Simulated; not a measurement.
The numbers below are computed, except where a source is named.
Question: Neutral copernicium, 112 electrons, occupied as [Rn] 5f14 6d10 7s2 (a chosen configuration; the ground configuration is not known). Code: a radial shooting solver on a logarithmic mesh with Libxc functionals. Model: scalar-relativistic Kohn-Sham, LDA (Slater exchange, Perdew-Wang correlation), spin-polarised, spherical densities, finite nucleus; Fermi nuclear charge, rms radius 6.07 fm (estimated from 0.836 A^(1/3) + 0.57 fm); hard spherical wall at 10 bohr. Some entries of the table are withheld. Estimate them.

orbital,occ.,eigenvalue (eV),<r> (bohr),<1/r> (bohr^-1)
1s,2,-192008.3,0.009816,186.9
2s,2,-39080.97,0.04122,44.13
2p,6,-29382.31,0.04157,31.37
3s,2,-10466.67,0.1076,15.72
3p,6,-7879.487,0.1173,12.28
3d,10,-6304.785,(1),11.04
4s,2,-2981.961,0.2296,6.873
4p,6,-2144.774,0.2579,5.578
4d,10,-1546.102,0.2664,4.988
4f,14,-989.7604,(2),(3)
5s,2,-769.0285,0.4528,3.261
5p,6,-489.6237,0.5245,2.661
5d,10,-271.7232,0.5922,2.270
6s,2,(4),0.9267,1.478
5f,14,-72.7203,0.7096,1.829
6p,6,-61.4972,1.165,1.131
7s,2,-9.5484,2.456,0.5183
6d,10,-8.3291,1.752,0.7451
7p,0,-0.8576,4.120,0.2975
7d,0,3.1827,6.013,0.1932
6f,0,5.4025,(5),(6)

Answer: 
(1) 3d <r> (bohr): 0.1083
(2) 4f <r> (bohr): 0.2528
(3) 4f <1/r> (bohr^-1): 4.628
(4) 6s eigenvalue (eV): -136.1456
(5) 6f <r> (bohr): 6.413
(6) 6f <1/r> (bohr^-1): 0.1664

The run behind this took 0.5 s on one thread of Arm Neoverse N1. The host was shared with other jobs.
